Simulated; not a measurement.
Stepwise reaction of `C#CB(F)F` with hydrogen, as a gas-phase model of exchange steps in deposition or etching. ΔE in kJ/mol.

Gas-phase electronic energies from the program, PBE0-D4/def2-TZVP geometries. CCSD(T)/CBS adds triple-zeta CCSD(T) − MP2 to the extrapolated MP2 energy (def2 sets, frozen cores). This one scheme is used for every species. DFT in def2-TZVPP. B3LYP here is the variant with VWN-RPA as its local correlation; programs differ in this.

```csv
step,reaction,PBE-D4,B3LYP-D4,ωB97M-V,CCSD(T)/CBS
1,`C#CB(F)F` + H₂ → `C#CBF` + H–F,130.7,133.5,134.6,127.3
```

(1) Give the row of step 2, `C#CBF` + H₂ → `BC#C` + H–F. (An estimate is asked.)

(2) By hand: ΔE of the 2 steps together at CCSD(T)/CBS.

Answers

(1) The calculation gave: 
| step | reaction | PBE-D4 | B3LYP-D4 | ωB97M-V | CCSD(T)/CBS |
| --- | --- | --- | --- | --- | --- |
| 2 | `C#CBF` + H₂ → `BC#C` + H–F | 120.5 | 122.6 | 123.2 | 116.8 |

(2) (127.3) + (116.8) = 244.1 kJ/mol, or 122.0 kJ/mol a step.

In ΔE each step is lower than the one before. All are uphill at CCSD(T)/CBS. PBE-D4 differs from CCSD(T)/CBS by 3.4 to 3.7 kJ/mol a step. Isolated molecules leave out the surface, adducts and barriers. Largest T1 diagnostic: 0.015.

Wall-clock times of runs on species here (2 to 6 atoms): PBE0-D4/def2-TZVPP single point (5 runs), 0.05 to 1.4 s each; B3LYP-D4/def2-TZVPP single point (5 runs), 0.1 to 2.6 s each; CCSD(T)/def2-TZVPP single point (5 runs), 0.1 to 18 s each; PBE0-D4/def2-TZVP vibrational analysis (4 runs), 0.15 to 37 s each. They ran on 2 threads (processor not recorded). The program was a development build.
